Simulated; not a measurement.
CH7B2NSi, SMILES `C[Si]1(N)BB1`. Charge 0, multiplicity 1.

Z-matrix (Å, degrees):
```
C
Si 1 1.868
H 1 1.088 2 111.8
H 1 1.094 2 109.5 3 -120.4
H 1 1.093 2 109.9 3 121.0
N 2 1.696 1 104.7 3 -179.7
B 2 2.090 1 105.8 3 -6.3
B 2 2.001 1 146.1 3 9.3
H 6 1.006 2 123.1 1 -2.0
H 6 1.005 2 123.3 1 -179.2
H 7 1.182 2 105.5 1 -4.8
H 8 1.184 2 107.3 1 166.2
```

(1) What are the harmonic wavenumbers in cm⁻¹ at PBE0-D4/def2-TZVP (finite differences of forces, unscaled)? (An estimate is asked.)

(2) Is this a minimum?

(3) Give the ideal-gas thermochemistry at 298.15 K and 1 bar (rigid rotor, harmonic oscillator; point group C1, symmetry number 1).

(4) Rotational constants (cm⁻¹)?

Results:

(1) Computed: 43, 83, 127, 238, 264, 297, 333, 422, 501, 513, 616, 694, 713, 763, 771, 820, 866, 939, 1269, 1348, 1443, 1448, 1572, 2734, 2781, 3050, 3125, 3174, 3617, 3724.

(2) Yes, all 30 modes are real.

(3) Zero-point energy 229.0 kJ/mol; H(298) − E = 253.6 kJ/mol; entropy 366.9 J/(mol·K), of which translation 163.9, rotation 109.7, vibration 93.3; G(298) − E = 144.2 kJ/mol. Modes under 100 cm⁻¹ are hindered rotations or soft bends, so the harmonic entropy is rough.

(4) 0.189, 0.1308, 0.07911.

Wall times of runs on this molecule (12 atoms): PBE0-D4/def2-TZVP relaxation, 48 s; PBE0-D4/def2-TZVP vibrational analysis, 2.6 min. They ran on 4 threads of virtual AMD Turin. The hosts were shared, so the times are rough. The program was a development build.
